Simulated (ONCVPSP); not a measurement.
Plane-wave convergence, ONCV potential for californium (Cf)

ONCVPSP 4.0.1 input, shortened (lines: element, Z, core and valence counts, functional; n l f; lmax; l rc ep ncon nbas qcut; lloc lpopt rc5 dvloc0; l nproj debl; icmod fcfact rcfact), PBE, non-relativistic:

```
  Cf 98.00   14    5        4      upf
    1    0    2.00
    2    0    2.00
    2    1    6.00
    3    0    2.00
    3    1    6.00
    3    2   10.00
    4    0    2.00
    4    1    6.00
    4    2   10.00
    4    3   14.00
    5    0    2.00
    5    1    6.00
    5    2   10.00
    5    3    9.00
    6    0    2.00
    6    1    6.00
    6    2    1.00
    7    0    1.50
    7    1    0.50
    2
    0    2.50    0.00    3    6    4.10
    1    3.15    0.00    5    9    4.10
    2    2.50    0.00    4    9    6.10
    2    5    2.50    0.00
    0    2    0.70
    1    2    3.10
    2    0    3.20
    3    3.00    1.15
```

**Question.** For each optimised wave give the share of its norm inside rc, the residual kinetic energy above qcut (Ha) and the cutoffs (Ha) for errors of 10, 1, 0.1 and 0.01 mHa per electron.

**Answer.**

```
wave  norm inside rc  residual KE  10 mHa  1 mHa  0.1 mHa  0.01 mHa
  6s           0.960      2.8e-05     2.6    6.0      7.5      16.2
  7s           0.069      3.5e-05     1.8    5.7      7.6      13.3
  6p           0.978      7.4e-07     4.2    5.5      6.6       7.5
  7p           0.066      1.2e-06     2.7    4.3      5.3       6.6
  6d           0.495      4.7e-08     4.6    6.3     10.0      14.0
```

The occupied waves need 6.3 Ha and 10 Ha for 1 and 0.1 mHa.

Run time: the ONCVPSP run behind this took 4.2 s of wall time on one thread (processor not recorded).
